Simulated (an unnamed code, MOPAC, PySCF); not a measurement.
Stepwise substitution at one centre (B H-SH). Gas-phase values, no solvent. One relaxed conformer stands for each flexible species; it need not be the lowest. Strings in code marks are SMILES.

Quantity: vertical ionisation energy (energy after one electron is removed minus that of the parent at the parent's geometry), in eV.

Level 1: frozen-core MP2/cc-pVQZ // B3LYP-D3(BJ)/def2-TZVP (unnamed code)
Level 2: minus the HOMO energy of HF/6-31G* // B3LYP-D3(BJ)/def2-TZVP (PySCF)
Level 3: minus the HOMO energy of PBE-D3(BJ)/def2-TZVP // B3LYP-D3(BJ)/def2-TZVP (PySCF)
Level 4: minus the HOMO energy of PM3 // B3LYP-D3(BJ)/def2-TZVP (MOPAC)

| species | level 2 | level 3 | level 4 |
|---|---|---|---|
| `BS` | 10.98 | 7.32 | 11.15 |
| `B` | 13.52 | 8.48 | 13.57 |

**Question.** What does level 1 give for each?

**Answer.** 
- `BS`: 11.04
- `B`: 13.30
